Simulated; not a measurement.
Kinetic energies: the exact non-interacting value of the Kohn-Sham orbitals and orbital-free approximations, as 100 (|E| - |E exact|)/|E exact|, negative where the magnitude is too small. Species: Mg [Ne] 3s2; Th4+ [Rn]; Be+ [He] 2s1; Kr3+ [Ar] 3d10 4s2 4p3; Li [He] 2s1. Calculated with a radial shooting solver on a logarithmic mesh with Libxc functionals: non-relativistic Kohn-Sham, r2SCAN, spin-polarised, spherical densities, point nucleus; meta-GGA in the generalised Kohn-Sham scheme. Every spin shell is full or empty, so the densities are truly spherical. Functionals are evaluated on that one density, not self-consistently.

\begin{tabular}{lrrrrr}
functional & Mg & Th4+ & Be+ & Kr3+ & Li \\ \hline
exact (hartree) & 199.691 & 24356.9 & 14.2814 & 2749.62 & 7.43996 \\
Thomas-Fermi & -7.88 & -4.43 & -9.91 & -5.87 & -10.08 \\
TF + vW & +58.42 & +29.62 & +86.05 & +40.59 & +87.30 \\
TF + vW/5 & +5.38 & +2.38 & +9.28 & +3.42 & +9.39 \\
LC94 & +0.12 & +0.05 & +0.54 & +0.05 & +0.50 \\
revAPBEK & +0.68 & +0.20 & +1.33 & +0.34 & +1.31 \\
Perdew 92 & -0.50 & -0.64 & +0.77 & -0.70 & +0.76 \\
Thakkar & +0.01 & -0.79 & +0.77 & -0.47 & +0.76 \\
Pearson & -1.96 & -0.78 & -3.83 & -1.06 & -3.92 \\
LKT & +34.19 & +15.25 & +57.03 & +21.88 & +57.95 \\
PG1 & +27.95 & +11.88 & +49.62 & +17.29 & +50.46 \\
DePristo-Kress & -0.08 & -0.18 & 0.00 & -0.06 & -0.06 \\
\end{tabular}

Run times: 5 timed runs behind this needed 0.28 to 0.65 s of wall time each (median 0.32 s), on one thread (processor not recorded).
